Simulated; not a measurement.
Values are calculated unless marked as measured or tabulated.
The curium ion Cm49+, 47 electrons, occupied as [Kr] 4d10 4f1. Level of theory: Dirac Kohn-Sham, PBE, spin-unpolarised, spherical densities, point nucleus; open shells are shared between the two j in proportion to 2j + 1 (a radial shooting solver on a logarithmic mesh with Libxc functionals).

Radial electron density D(r) = 4 pi r^2 rho(r):

| r (bohr) | D(r) (e/bohr) |
|---|---|
| 0.001936 | 63.17 |
| 0.002183 | 71.46 |
| 0.002461 | 80.34 |
| 0.002775 | 89.72 |
| 0.003129 | 99.43 |
| 0.003528 | 109.3 |
| 0.003977 | 118.9 |
| 0.004485 | 128.1 |
| 0.005056 | 136.3 |
| 0.005701 | 143.3 |
| 0.006428 | 148.6 |
| 0.007247 | 151.8 |
| 0.008171 | 152.7 |
| 0.009213 | 151.4 |
| 0.01039 | 148.2 |
| 0.01171 | 143.7 |
| 0.01321 | 138.7 |
| 0.01489 | 134.7 |
| 0.01679 | 132.8 |
| 0.01893 | 134.3 |
| 0.02134 | 139.9 |
| 0.02387 | 148.6 |
| 0.02691 | 160.5 |
| 0.03035 | 173.0 |
| 0.03421 | 183.1 |
| 0.03858 | 188.0 |
| 0.04349 | 186.2 |
| 0.04904 | 178.1 |
| 0.05529 | 166.7 |
| 0.06234 | 156.8 |
| 0.07029 | 153.0 |
| 0.07925 | 157.3 |
| 0.08936 | 167.4 |
| 0.1007 | 176.6 |
| 0.1136 | 176.7 |
| 0.1281 | 162.8 |
| 0.1444 | 136.9 |
| 0.1628 | 107.9 |
| 0.1836 | 86.98 |
| 0.207 | 80.24 |
| 0.2334 | 84.87 |
| 0.2631 | 90.92 |
| 0.2943 | 88.98 |
| 0.3318 | 75.32 |
| 0.3741 | 53.68 |
| 0.4218 | 31.75 |
| 0.4756 | 15.38 |
| 0.5363 | 6.007 |
| 0.6046 | 1.855 |
| 0.6817 | 0.4416 |
| 0.7686 | 0.07866 |
| 0.8667 | 0.01015 |
| 0.9771 | 0.0009151 |

D(r) has 4 maxima, at r = 0.00811, 0.0398, 0.107, 0.272 bohr, and minima at 0.0169, 0.0703, 0.207 bohr, inside which lie 2.09, 10.97, 29.34 electrons.

Time and hardware: the calculation behind this took 0.1 s (wall time) on one thread (processor not recorded).
